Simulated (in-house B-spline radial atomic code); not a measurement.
Ionisation energies with and without relativity, with size and susceptibility from the Dirac run. Dirac energy differences include first-order Breit, QED and recoil terms. NIST's values go from ground level to ground level; the uncertainty of those that are theory runs from under 0.1 % in few-electron ions to several per cent in heavy many-electron ones. Computed with an all-electron radial atomic-structure program (B-spline basis): non-relativistic Hartree-Fock and Dirac-Hartree-Fock, averages of the configuration (point nuclei without relativity, finite nuclei with it).

| ion | configuration | configuration after | ionisation non-relativistic (eV) | ionisation Dirac Breit and QED (eV) | tabulated value (eV) | radius at density 0.001 (bohr) | diamagnetic susceptibility (10⁻⁶ cm³/mol) |
| --- | --- | --- | --- | --- | --- | --- | --- |
| F4+ | [He] 2s2 2p1 | [He] 2s2 | 114.09 | 114.09 | 114.249 | 2.064 | -1.9504 |
| Mn4+ | [Ar] 3d3 | [Ar] 3d2 | ? | ? | ? | ? | ? |
| Cs4+ | [Kr] 4d10 5s2 5p3 | [Kr] 4d10 5s2 5p2 | 55.41 | 55.85 | 56 | 3.44 | -25.73 |
| La4+ | [Kr] 4d10 5s2 5p5 | [Kr] 4d10 5s2 5p4 | 61.82 | 62.36 | 61.6 | 3.364 | -27.227 |
| Sm4+ | [Xe] 4f4 | [Xe] 4f3 | ? | ? | ? | ? | ? |
| Po4+ | [Xe] 4f14 5d10 6s2 | [Xe] 4f14 5d10 6s1 | 50.62 | 56.60 | 57 | 3.312 | -29.737 |
| Fr4+ | [Xe] 4f14 5d10 6s2 6p3 | [Xe] 4f14 5d10 6s2 6p2 | 50.77 | 52.22 | 50 | 3.59 | -35.054 |
| Lr4+ | [Rn] 5f13 | [Rn] 5f12 | 73.50 | 61.20 | 56 | 3.073 | -34.023 |
| Rf4+ | [Rn] 5f14 | [Rn] 5f13 | 75.26 | 62.46 | 64 | 3.047 | -33.654 |

Q: Fill in the row of Mn4+.

A: ionisation non-relativistic (eV): 70.27; ionisation Dirac Breit and QED (eV): 69.93; tabulated value (eV): 72.41; radius at density 0.001 (bohr): 2.498; diamagnetic susceptibility (10⁻⁶ cm³/mol): -8.6691.

Q: Fill in the row of Sm4+.

A: ionisation non-relativistic (eV): 64.55; ionisation Dirac Breit and QED (eV): 59.52; tabulated value (eV): 62.7; radius at density 0.001 (bohr): 3.163; diamagnetic susceptibility (10⁻⁶ cm³/mol): -26.13.

Time and hardware: 36 timed runs behind this took 0.02 to 2 s of wall time each (median 0.23 s), on one thread (processor not recorded).
